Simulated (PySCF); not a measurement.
B(H)(Et)(vinyl) (C4H9B), SMILES C=CBCC. Atoms are numbered in the order given.

```xyz
14

B     -0.6951     0.7584     0.5797
H     -1.3598     1.6311     1.1071
C      0.8425     1.0512     0.4968
C      1.8248     0.1130    -0.1905
H      1.1106     1.1604     1.5707
H      0.9605     2.0881     0.1275
H      1.6757     0.0958    -1.2817
H      1.7221    -0.9223     0.1702
H      2.8685     0.4186    -0.0177
C     -1.4635    -0.5142     0.1256
C     -1.0747    -1.3444    -0.8581
H     -2.4503    -0.7075     0.5678
H     -1.7038    -2.1727    -1.2042
H     -0.1228    -1.2172    -1.3809
```
Charge 0, spin multiplicity 1.

The structure is a stationary point at PBE0-D3(BJ)/def2-SVP. This is a generated structure with no PubChem entry under its InChIKey; it may be hypothetical. Other conformers were not sampled.

Calculation: PySCF with M06-2X/def2-TZVP.

ESP charges are fitted to the potential on shells at 1.4 to 2.0 van der Waals radii. Atomic charges (e):

```json
[
 {"atom": "B1", "ESP fit": "0.26", "Löwdin": "-0.32", "meta-Löwdin": "0.11", "IAO": "0.18", "Mulliken": "0.08"},
 {"atom": "H2", "ESP fit": "-0.16", "Löwdin": "0.08", "meta-Löwdin": "-0.01", "IAO": "-0.01", "Mulliken": "0.01"},
 {"atom": "C3", "ESP fit": "0.12", "Löwdin": "-0.27", "meta-Löwdin": "-0.30", "IAO": "-0.40", "Mulliken": "-0.30"},
 {"atom": "C4", "ESP fit": "-0.37", "Löwdin": "-0.32", "meta-Löwdin": "-0.32", "IAO": "-0.40", "Mulliken": "-0.48"},
 {"atom": "H5", "ESP fit": "0.00", "Löwdin": "0.18", "meta-Löwdin": "0.13", "IAO": "0.16", "Mulliken": "0.15"},
 {"atom": "H6", "ESP fit": "-0.01", "Löwdin": "0.17", "meta-Löwdin": "0.12", "IAO": "0.15", "Mulliken": "0.15"},
 {"atom": "H7", "ESP fit": "0.09", "Löwdin": "0.12", "meta-Löwdin": "0.10", "IAO": "0.13", "Mulliken": "0.15"},
 {"atom": "H8", "ESP fit": "0.09", "Löwdin": "0.13", "meta-Löwdin": "0.11", "IAO": "0.13", "Mulliken": "0.16"},
 {"atom": "H9", "ESP fit": "0.08", "Löwdin": "0.12", "meta-Löwdin": "0.11", "IAO": "0.14", "Mulliken": "0.15"},
 {"atom": "C10", "ESP fit": "-0.23", "Löwdin": "-0.15", "meta-Löwdin": "-0.21", "IAO": "-0.28", "Mulliken": "-0.23"},
 {"atom": "C11", "ESP fit": "-0.35", "Löwdin": "-0.14", "meta-Löwdin": "-0.18", "IAO": "-0.23", "Mulliken": "-0.23"},
 {"atom": "H12", "ESP fit": "0.13", "Löwdin": "0.16", "meta-Löwdin": "0.11", "IAO": "0.14", "Mulliken": "0.13"},
 {"atom": "H13", "ESP fit": "0.17", "Löwdin": "0.12", "meta-Löwdin": "0.12", "IAO": "0.15", "Mulliken": "0.14"},
 {"atom": "H14", "ESP fit": "0.16", "Löwdin": "0.13", "meta-Löwdin": "0.12", "IAO": "0.14", "Mulliken": "0.14"}
]
```

Task: Give the Mayer and Wiberg (Löwdin basis) orders of the bonds. (The exact figures need the calculation; the answer reports its results.)

Result: 
```json
[
 {"bond": "B1–H2", "Mayer": "0.99", "Wiberg": "0.85"},
 {"bond": "B1–C3", "Mayer": "1.05", "Wiberg": "1.30"},
 {"bond": "C3–C4", "Mayer": "0.91", "Wiberg": "1.28"},
 {"bond": "C3–H5", "Mayer": "0.92", "Wiberg": "0.77"},
 {"bond": "C3–H6", "Mayer": "0.94", "Wiberg": "0.79"},
 {"bond": "C4–H7", "Mayer": "0.97", "Wiberg": "0.90"},
 {"bond": "C4–H8", "Mayer": "0.97", "Wiberg": "0.90"},
 {"bond": "C4–H9", "Mayer": "0.98", "Wiberg": "0.91"},
 {"bond": "B1–C10", "Mayer": "1.06", "Wiberg": "1.27"},
 {"bond": "C10–C11", "Mayer": "1.79", "Wiberg": "2.09"},
 {"bond": "C10–H12", "Mayer": "0.96", "Wiberg": "0.80"},
 {"bond": "C11–H13", "Mayer": "0.97", "Wiberg": "0.89"},
 {"bond": "C11–H14", "Mayer": "0.97", "Wiberg": "0.88"}
]
```
